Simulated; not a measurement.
Consider the redistribution: `O[Si]1(F)C[Se]1` + `C[O][GeH2][OH]` → `F[SiH]1C[Se]1` + `C[O][GeH]([OH])[OH]`.

Computed with an electronic-structure code on PBE0-D4/def2-TZVP structures; ΔE is electronic, products minus reactants. CCSD(T)/CBS adds triple-zeta CCSD(T) − MP2 to the extrapolated MP2 energy (def2 sets, frozen cores). DFT in def2-TZVPP. B3LYP here is the variant with VWN-RPA as its local correlation; programs differ in this. For Ge, Se outer-core shells are correlated without core-valence functions, which leaves a few kJ/mol of doubt a bond. Scalar relativity is left out up to krypton. One conformer a species, not always the lowest.

Q: Is it downhill or uphill in electronic energy at CCSD(T)/CBS, and by how much? (An estimate is asked.)

A: the program gave: Uphill: ΔE = +42.3 kJ/mol.

Q: What do these levels give: B3LYP, HF/def2-TZVPP, CCSD/def2-TZVPP, CCSD(T)/def2-TZVPP, HF/def2-QZVPP, SCS-MP2/def2-QZVPP? (Estimate.)

A: The calculation gave: B3LYP 45.0, HF/def2-TZVPP 45.2, CCSD/def2-TZVPP 41.7, CCSD(T)/def2-TZVPP 40.5, HF/def2-QZVPP 45.7, SCS-MP2/def2-QZVPP 41.0 kJ/mol.

Largest T1 diagnostic among the species: 0.012.

In def2-TZVPP, CCSD(T) changes the Hartree–Fock value by −4.7 kJ/mol (the triples alone add −1.2 kJ/mol) and MP2 changes it by −4.9 kJ/mol.

Wall-clock times of runs on species here (7 to 11 atoms): PBE0-D4/def2-TZVPP single point (4 runs), 1.5 to 4.1 s each; CCSD(T)/def2-TZVPP single point (4 runs), 37 s to 6.3 min each. They ran on 2 to 4 threads of Arm Neoverse V1 (where recorded). Some hosts were shared, so the times are rough. The program was a development build.
